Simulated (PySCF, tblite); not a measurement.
Isomers of C3H9N3Si2. Level: GFN2-xTB in tblite, geometry and Hessian alike; calculated harmonic values, unscaled, isolated species. Errors from tens to a few hundred cm⁻¹ against measured bands are possible. Modes of hydrogen on silicon can be 10 to 20 % off. One conformer each.

Electronic energies: PBE0/pcSseg-1 single points on the GFN2-xTB geometries (PySCF, gas phase).

```
                       SMILES  electronic energy, lowest = 0 (kJ/mol)
  N#C[C@@H]1C[Si@H]1[SiH](N)N                                   174.2
N#C[C@@H]1C[Si@@H](N)N[SiH2]1                                     0.0
        N#C[Si@H]1NCCN[SiH2]1                                   139.0
      [SiH3]C[SiH2]c1ncn[nH]1                                   203.5
     C=N[Si@H](C#N)N(C)[SiH3]                                   183.7
```

How do GFN2-xTB zero-point energies change the relative energies?

```json
{"SMILES": "N#C[C@@H]1C[Si@@H](N)N[SiH2]1", "ZPE (kJ/mol)": "314.3", "of it from modes above 1550 cm⁻¹": "170.4", "electronic (kJ/mol)": "0.0", "with ZPE, lowest = 0 (kJ/mol)": "0.0", "lowest mode (cm⁻¹)": "61", "rings": "1"}
{"SMILES": "N#C[Si@H]1NCCN[SiH2]1", "ZPE (kJ/mol)": "316.9", "of it from modes above 1550 cm⁻¹": "163.4", "electronic (kJ/mol)": "139.0", "with ZPE, lowest = 0 (kJ/mol)": "141.6", "lowest mode (cm⁻¹)": "50", "rings": "1"}
{"SMILES": "N#C[C@@H]1C[Si@H]1[SiH](N)N", "ZPE (kJ/mol)": "314.2", "of it from modes above 1550 cm⁻¹": "178.5", "electronic (kJ/mol)": "174.2", "with ZPE, lowest = 0 (kJ/mol)": "174.1", "lowest mode (cm⁻¹)": "15", "rings": "1"}
{"SMILES": "C=N[Si@H](C#N)N(C)[SiH3]", "ZPE (kJ/mol)": "298.7", "of it from modes above 1550 cm⁻¹": "166.6", "electronic (kJ/mol)": "183.7", "with ZPE, lowest = 0 (kJ/mol)": "168.2", "lowest mode (cm⁻¹)": "23", "rings": "0"}
{"SMILES": "[SiH3]C[SiH2]c1ncn[nH]1", "ZPE (kJ/mol)": "302.1", "of it from modes above 1550 cm⁻¹": "142.1", "electronic (kJ/mol)": "203.5", "with ZPE, lowest = 0 (kJ/mol)": "191.4", "lowest mode (cm⁻¹)": "6", "rings": "1"}
```

The zero-point energies span 18.2 kJ/mol, from `C=N[Si@H](C#N)N(C)[SiH3]` to `N#C[Si@H]1NCCN[SiH2]1`. The lowest isomer stays, but the order above it changes.

And how do the electronic energies of GFN2-xTB itself compare?

`N#C[C@@H]1C[Si@@H](N)N[SiH2]1` 0.0; `N#C[Si@H]1NCCN[SiH2]1` 108.1; `N#C[C@@H]1C[Si@H]1[SiH](N)N` 226.0; `C=N[Si@H](C#N)N(C)[SiH3]` 121.1; `[SiH3]C[SiH2]c1ncn[nH]1` 102.3 kJ/mol, lowest = 0. Against the energies above, taken from the same isomer `N#C[C@@H]1C[Si@@H](N)N[SiH2]1`, the largest difference is 101.2 kJ/mol.

Wall time of the runs with 17 atoms in the input: PBE0/pcSseg-1 NMR shielding in PySCF (5 runs), 50 s to 1.7 min each. They ran on one thread of various Arm Neoverse and Intel Xeon processors. The hosts were shared with other jobs, which can slow a run.
